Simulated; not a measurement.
# Nudged elastic band run: CH5AlFN

The input (input.yaml):

```yaml
crystal:
  periodic: [false, false, false]
  atoms:
    - { symbol: Al, position_ang: [0.043127, -0.654989, -0.128675] }
    - { symbol: F, position_ang: [0.66929, -2.188428, -0.364839] }
    - { symbol: "N", position_ang: [-1.709676, -0.507079, -0.303282] }
    - { symbol: H, position_ang: [-2.336062, -1.274539, -0.528891] }
    - { symbol: C, position_ang: [1.214925, 0.83479, 0.310042] }
    - { symbol: H, position_ang: [-2.241033, 0.351243, -0.193549] }
    - { symbol: H, position_ang: [2.275531, 0.537317, 0.300999] }
    - { symbol: H, position_ang: [1.093449, 1.666131, -0.405407] }
    - { symbol: H, position_ang: [0.99035, 1.235752, 1.3136] }
basis:
  gaussian: { orbitals: def2-SVP }
hamiltonian:
  xc: b3lyp
  dispersion: d4
neb:
  order_check: false
  images: 9
  f_tol: 0.05
  max_iterations: 60
  final_atoms:
    - { symbol: Al, position_ang: [0.01320326, -0.66053001, 0.000544] }
    - { symbol: F, position_ang: [0.58187526, -2.22702762, 0.1509855] }
    - { symbol: "N", position_ang: [-1.68857246, -0.49643544, -0.44875669] }
    - { symbol: H, position_ang: [-2.324654, -1.26992185, -0.61813299] }
    - { symbol: C, position_ang: [1.20624026, 0.83960137, 0.32037668] }
    - { symbol: H, position_ang: [-2.17516754, 0.38549047, -0.57712278] }
    - { symbol: H, position_ang: [2.09153446, 0.78811597, -0.33659014] }
    - { symbol: H, position_ang: [0.71487724, 1.81169628, 0.14996398] }
    - { symbol: H, position_ang: [1.58056453, 0.82920884, 1.35873043] }
  initial_path:
    images:
      - { positions_ang: [[0.043127, -0.654989, -0.128675], [0.66929, -2.188428, -0.364839], [-1.709676, -0.507079, -0.303282], [-2.336062, -1.274539, -0.528891], [1.214925, 0.83479, 0.310042], [-2.241033, 0.351243, -0.193549], [2.275531, 0.537317, 0.300999], [1.093449, 1.666131, -0.405407], [0.99035, 1.235752, 1.3136]] }
      - { positions_ang: [[-0.02988191, -0.5221802, -0.12773574], [0.50561222, -2.16781159, -0.35827108], [-1.75462053, -0.49062346, -0.35636793], [-2.11620901, -1.33155241, -0.50959282], [1.24501408, 0.85822825, 0.31582522], [-2.36362061, 0.2221343, -0.19031285], [2.26430247, 0.48331133, 0.29049578], [1.185539, 1.69448059, -0.38834623], [1.06376529, 1.25421119, 1.32430365]] }
      - { positions_ang: [[-0.10289082, -0.38937141, -0.12679648], [0.34193445, -2.14719517, -0.35170316], [-1.79956507, -0.47416792, -0.40945387], [-1.89635602, -1.38856582, -0.49029464], [1.27510316, 0.88166651, 0.32160845], [-2.48620821, 0.09302559, -0.18707671], [2.25307394, 0.42930567, 0.27999256], [1.277629, 1.72283017, -0.37128545], [1.13718059, 1.27267038, 1.33500729]] }
      - { positions_ang: [[-0.17589973, -0.25656261, -0.12585723], [0.17825667, -2.12657876, -0.34513524], [-1.8445096, -0.45771238, -0.4625398], [-1.67650303, -1.44557922, -0.47099646], [1.30519224, 0.90510476, 0.32739167], [-2.60879582, -0.03608311, -0.18384056], [2.24184541, 0.3753, 0.26948935], [1.36971899, 1.75117976, -0.35422468], [1.21059588, 1.29112956, 1.34571094]] }
      - { positions_ang: [[-0.24890864, -0.12375381, -0.12491797], [0.01457889, -2.10596235, -0.33856732], [-1.88945414, -0.44125684, -0.51562574], [-1.45665004, -1.50259263, -0.45169827], [1.33528131, 0.92854302, 0.3331749], [-2.73138343, -0.16519181, -0.18060441], [2.23061687, 0.32129433, 0.25898613], [1.46180899, 1.77952934, -0.3371639], [1.28401117, 1.30958875, 1.35641458]] }
      - { positions_ang: [[-0.32191755, 0.00905499, -0.12397871], [-0.14909888, -2.08534593, -0.3319994], [-1.93439867, -0.42480131, -0.56871167], [-1.23679705, -1.55960604, -0.43240009], [1.36537039, 0.95198127, 0.33895812], [-2.85397104, -0.29430051, -0.17736827], [2.21938834, 0.26728867, 0.24848291], [1.55389899, 1.80787893, -0.32010313], [1.35742646, 1.32804794, 1.36711823]] }
      - { positions_ang: [[-0.25489339, -0.12486201, -0.09907417], [-0.00290405, -2.11368227, -0.23540242], [-1.88523343, -0.43912813, -0.54472067], [-1.45436844, -1.5016692, -0.46954667], [1.33354437, 0.92950529, 0.33524184], [-2.71821034, -0.15834232, -0.25731917], [2.19381756, 0.37145413, 0.1314683], [1.38609464, 1.8086424, -0.2260897], [1.40205408, 1.22828012, 1.36544067]] }
      - { positions_ang: [[-0.18786923, -0.25877901, -0.07416963], [0.14329078, -2.14201861, -0.13880544], [-1.83606819, -0.45345496, -0.52072968], [-1.67193983, -1.44373237, -0.50669325], [1.30171834, 0.90702931, 0.33152555], [-2.58244964, -0.02238412, -0.33727007], [2.16824679, 0.47561959, 0.01445369], [1.21829029, 1.80940587, -0.13207628], [1.44668169, 1.1285123, 1.36376311]] }
      - { positions_ang: [[-0.12084506, -0.39269601, -0.04926509], [0.2894856, -2.17035495, -0.04220846], [-1.78690294, -0.46778179, -0.49673868], [-1.88951122, -1.38579553, -0.54383983], [1.26989231, 0.88455333, 0.32780926], [-2.44668894, 0.11357408, -0.41722097], [2.14267601, 0.57978505, -0.10256092], [1.05048594, 1.81016934, -0.03806286], [1.4913093, 1.02874448, 1.36208555]] }
      - { positions_ang: [[-0.0538209, -0.52661301, -0.02436054], [0.43568043, -2.19869129, 0.05438852], [-1.7377377, -0.48210861, -0.47274768], [-2.10708261, -1.32785869, -0.58098641], [1.23806628, 0.86207735, 0.32409297], [-2.31092824, 0.24953227, -0.49717188], [2.11710523, 0.68395051, -0.21957553], [0.88268159, 1.81093281, 0.05595056], [1.53593692, 0.92897666, 1.36040799]] }
      - { positions_ang: [[0.01320326, -0.66053001, 0.000544], [0.58187526, -2.22702762, 0.1509855], [-1.68857246, -0.49643544, -0.44875669], [-2.324654, -1.26992185, -0.61813299], [1.20624026, 0.83960137, 0.32037668], [-2.17516754, 0.38549047, -0.57712278], [2.09153446, 0.78811597, -0.33659014], [0.71487724, 1.81169628, 0.14996398], [1.58056453, 0.82920884, 1.35873043]] }
```

Command:

```bash
$ dft run input.yaml --threads 2 --pin off --max-ram 3072MiB --backend cpu --events-out ev --progress --plain --runs-dir out
```

Output, in part (warnings, iteration lines, the closing report on the highest movable image, with atoms numbered from 0):

```
NEB end point (image 0): max|allowed force component| = 2.012e-2 eV/Å (the criterion of neb.relax_end_points is 1.000e-2)
NEB end point (image 10): max|allowed force component| = 1.232e-2 eV/Å (the criterion of neb.relax_end_points is 1.000e-2)
NEB iter   1: max|band force component| = 8.438e0 eV/Å  barrier→ = 3.2622 eV  barrier← = 3.2747 eV  Δτ_max = 0.1975 Å  (267 SCF iters)
NEB iter   2: max|band force component| = 2.316e0 eV/Å  barrier→ = 2.7895 eV  barrier← = 2.8019 eV  Δτ_max = 0.2000 Å  (246 SCF iters)
NEB iter   3: max|band force component| = 4.427e0 eV/Å  barrier→ = 1.7974 eV  barrier← = 1.8099 eV  Δτ_max = 0.0998 Å  (242 SCF iters)
NEB iter   4: max|band force component| = 2.387e0 eV/Å  barrier→ = 1.4192 eV  barrier← = 1.4316 eV  Δτ_max = 0.1983 Å  (249 SCF iters)
NEB iter   5: max|band force component| = 2.520e0 eV/Å  barrier→ = 0.7533 eV  barrier← = 0.7657 eV  Δτ_max = 0.1009 Å  (240 SCF iters)
NEB iter   6: max|band force component| = 9.031e-1 eV/Å  barrier→ = 0.5133 eV  barrier← = 0.5258 eV  Δτ_max = 0.2000 Å  (245 SCF iters)
NEB iter   7: max|band force component| = 5.701e-1 eV/Å  barrier→ = 0.2504 eV  barrier← = 0.2628 eV  Δτ_max = 0.1988 Å  (236 SCF iters)
NEB iter   8: max|band force component| = 3.881e-1 eV/Å  barrier→ = 0.0933 eV  barrier← = 0.1057 eV  CI = image 5  Δτ_max = 0.1862 Å  (232 SCF iters)
NEB iter   9: max|band force component| = 9.816e-1 eV/Å  barrier→ = 0.0746 eV  barrier← = 0.0870 eV  CI = image 5  Δτ_max = 0.0963 Å  (234 SCF iters)
NEB iter  10: max|band force component| = 5.814e-1 eV/Å  barrier→ = 0.0182 eV  barrier← = 0.0307 eV  CI = image 5  Δτ_max = 0.0834 Å  (238 SCF iters)
NEB iter  11: max|band force component| = 2.988e-1 eV/Å  barrier→ = 0.0071 eV  barrier← = 0.0196 eV  CI = image 5  Δτ_max = 0.0494 Å  (224 SCF iters)
NEB iter  12: max|band force component| = 2.778e-1 eV/Å  barrier→ = 0.0074 eV  barrier← = 0.0198 eV  CI = image 5  Δτ_max = 0.0422 Å  (212 SCF iters)
NEB iter  13: max|band force component| = 1.687e-1 eV/Å  barrier→ = 0.0151 eV  barrier← = 0.0276 eV  CI = image 5  Δτ_max = 0.1302 Å  (216 SCF iters)
NEB iter  14: max|band force component| = 1.720e-1 eV/Å  barrier→ = 0.0022 eV  barrier← = 0.0146 eV  CI = image 5  Δτ_max = 0.1897 Å  (215 SCF iters)
NEB iter  15: max|band force component| = 3.326e-1 eV/Å  barrier→ = 0.0066 eV  barrier← = 0.0191 eV  CI = image 5  Δτ_max = 0.0957 Å  (217 SCF iters)
NEB iter  16: max|band force component| = 1.662e-1 eV/Å  barrier→ = -0.0008 eV  barrier← = 0.0117 eV  CI = image 1  Δτ_max = 0.0623 Å  (225 SCF iters)
NEB iter  17: max|band force component| = 1.159e-1 eV/Å  barrier→ = -0.0003 eV  barrier← = 0.0121 eV  CI = image 1  Δτ_max = 0.0207 Å  (234 SCF iters)
NEB iter  18: max|band force component| = 5.455e-2 eV/Å  barrier→ = -0.0002 eV  barrier← = 0.0123 eV  CI = image 1  Δτ_max = 0.0144 Å  (220 SCF iters)
NEB iter  19: max|band force component| = 3.289e-2 eV/Å  barrier→ = -0.0001 eV  barrier← = 0.0124 eV  CI = image 1  Δτ_max = 0.0000 Å  (402 SCF iters)
Total energy: -11920.39298487 eV, -438.0663622612 hartree
Atom 0 at     0.043548    -0.656483    -0.124173 Å, force     0.000739     0.000766     0.000539 eV/Å
Atom 1 at     0.670179    -2.191922    -0.345452 Å, force     0.000067    -0.000208     0.001606 eV/Å
Atom 2 at    -1.709181    -0.509429    -0.302745 Å, force    -0.003764     0.000197    -0.001464 eV/Å
Atom 3 at    -2.335836    -1.278227    -0.521878 Å, force     0.002061     0.002122     0.000600 eV/Å
Atom 4 at     1.214759     0.836699     0.305396 Å, force     0.000076    -0.000852    -0.003106 eV/Å
Atom 5 at    -2.239667     0.350372    -0.201784 Å, force     0.000623    -0.001997    -0.000737 eV/Å
Atom 6 at     2.276271     0.542588     0.289971 Å, force     0.001044    -0.000255    -0.000776 eV/Å
Atom 7 at     1.085184     1.667856    -0.408680 Å, force    -0.001743     0.000180     0.004432 eV/Å
Atom 8 at     0.994644     1.238743     1.309343 Å, force     0.000896     0.000046    -0.001094 eV/Å
Dipole moment:    -0.300651     0.379164     0.038529 e Å
```

The run converged. The highest image is an end point: on this band no image between the ends rises above it. A vibrational analysis next to that end finds imaginary modes (70i cm⁻¹), so it isn't a minimum.

Final band:

```json
{"image": "0", "path coordinate (Å)": "0.00", "energy (eV)": "0.000"}
{"image": "1", "path coordinate (Å)": "0.02", "energy (eV)": "0.000"}
{"image": "2", "path coordinate (Å)": "0.18", "energy (eV)": "-0.001"}
{"image": "3", "path coordinate (Å)": "0.33", "energy (eV)": "-0.002"}
{"image": "4", "path coordinate (Å)": "0.49", "energy (eV)": "-0.004"}
{"image": "5", "path coordinate (Å)": "0.65", "energy (eV)": "-0.006"}
{"image": "6", "path coordinate (Å)": "0.80", "energy (eV)": "-0.008"}
{"image": "7", "path coordinate (Å)": "0.96", "energy (eV)": "-0.010"}
{"image": "8", "path coordinate (Å)": "1.12", "energy (eV)": "-0.011"}
{"image": "9", "path coordinate (Å)": "1.27", "energy (eV)": "-0.012"}
{"image": "10", "path coordinate (Å)": "1.43", "energy (eV)": "-0.012"}
```

The run took 2.5 min on 2 threads of Intel(R) Xeon(R) 6975P-C (Granite Rapids) (shared host), peak memory 0.18 GiB.
